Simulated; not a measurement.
Reactions of `C[SiH2]OC(F)(F)F`.

Program: an electronic-structure code. Geometries: PBE0-D4/def2-TZVP. ΔE: electronic, gas phase. CCSD(T)/CBS adds triple-zeta CCSD(T) − MP2 to the extrapolated MP2 energy (def2 sets, frozen cores). This one scheme is used for every species. Functionals use def2-TZVPP. def2 core potentials past Kr. For Cd, Sn outer-core shells are correlated without core-valence functions, which leaves a few kJ/mol of doubt a bond. Scalar relativity is left out up to krypton. Each species was taken in one conformer, which may not be the lowest.

```
                                                                   reaction  HF/CBS(def2) (kJ/mol)  PBE0-D4 (kJ/mol)  CCSD/CBS(def2) (kJ/mol)  MP2/CBS(def2) (kJ/mol)
                  `C[SiH2]OC(F)(F)F` + `OBCl` → `FC(F)(F)OBCl` + `C[SiH2]O`                     29                34                       31                      32
                    `C[SiH2]OC(F)(F)F` + `CBN` → `CBN[SiH2]C` + `OC(F)(F)F`                     62                49                       53                      51
        `C[SiH2]OC(F)(F)F` + `[F][SnH3]` → `C[SiH2][SnH2][F]` + `OC(F)(F)F`                     89                52                       66                      64
    `C[SiH2]OC(F)(F)F` + `OC(O)[SiH3]` → `C[SiH2]C(O)O` + `FC(F)(F)O[SiH3]`                      8                10                        8                       8
                            `C[SiH2]OC(F)(F)F` + H₂ → `C[SiH2]OC(F)F` + H–F                    -40               -39                      -51                     -53
     `C[SiH2]OC(F)(F)F` + `[OH][Cd][F]` → `C[O][Cd][F]` + `FC(F)(F)O[SiH3]`                    101               117                      120                     128
        `C[SiH2]OC(F)(F)F` + `S[SiH2]Cl` → `C[SiH2]S[SiH2]Cl` + `OC(F)(F)F`                     51                19                       33                      24
`C[SiH2]OC(F)(F)F` + `C[CH2][Zn][NH2]` → `C[SiH2][Zn][NH2]` + `CCOC(F)(F)F`                    110                98                      114                     127
                        `C[SiH2]OC(F)(F)F` + NH₃ → `C[SiH2]N` + `OC(F)(F)F`                     52                45                       51                      51
                          `C[SiH2]OC(F)(F)F` + H₂ → `FC(F)(F)O[SiH3]` + CH₄                    -38               -15                      -19                     -10
```

Give the CCSD(T)/CBS values in the same order. (An estimate is asked.)

The program gave: 31, 51, 63, 8, -49, 121, 29, 113, 51, -15 kJ/mol.

Largest T1 diagnostic: 0.018, for `C[O][Cd][F]`.

Wall times of runs on species here (2 to 15 atoms): PBE0-D4/def2-TZVPP single point (25 runs), 0.05 to 9.5 s each on 2 to 4 threads, plus one NVIDIA H100 GPU for 2 of the runs; PBE0-D4/def2-TZVP relaxation (25 runs), 0.15 s to 2.9 min each on 2 to 4 threads, plus one NVIDIA H100 GPU for 3 of the runs; CCSD(T)/def2-TZVPP single point (23 runs), 0.1 s to 13 min each on 2 to 4 threads, plus one NVIDIA H100 GPU for 3 of the runs; PBE0-D4/def2-TZVP vibrational analysis (19 runs), 0.15 s to 4.9 min each on 2 to 4 threads, plus one NVIDIA H100 GPU for one of the runs. They ran on various AMD EPYC, Arm Neoverse and Intel Xeon processors (where recorded). Some hosts and some GPUs were shared, so the times are rough. The program was a development build.
